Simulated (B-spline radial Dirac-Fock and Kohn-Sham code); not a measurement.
These are calculated numbers from a radial atomic solver; the model is ΔSCF Dirac-Fock with Breit, self-energy and vacuum polarisation, finite nucleus, configuration average. Free atoms and ions in their tabulated ground configurations, energies from the vacuum level.

Q: Order these levels by binding energy, lowest first.
A. Pa⁵⁺ 2p3/2
B. Cf³⁺ 2s
C. U⁶⁺ 2s
D. No⁺ 2p1/2
E. Xe⁶⁺ 1s
F. Sn⁷⁺ 1s

A: A (16795.1 eV), C (21850.9 eV), B (26056.3 eV), D (28267.6 eV), F (29327.1 eV), E (34646.3 eV).

Q: Order these levels by binding energy, lowest first.
A. Ir⁴⁺ 2p3/2
B. At 2p1/2
C. Bk²⁺ 2p3/2
D. Rn⁴⁺ 2p3/2
E. Zr⁷⁺ 1s
F. Lu⁷⁺ 2s

A: F (10998.8 eV), A (11277.5 eV), D (14664.4 eV), B (16784.4 eV), E (18121.9 eV), C (19453.4 eV).
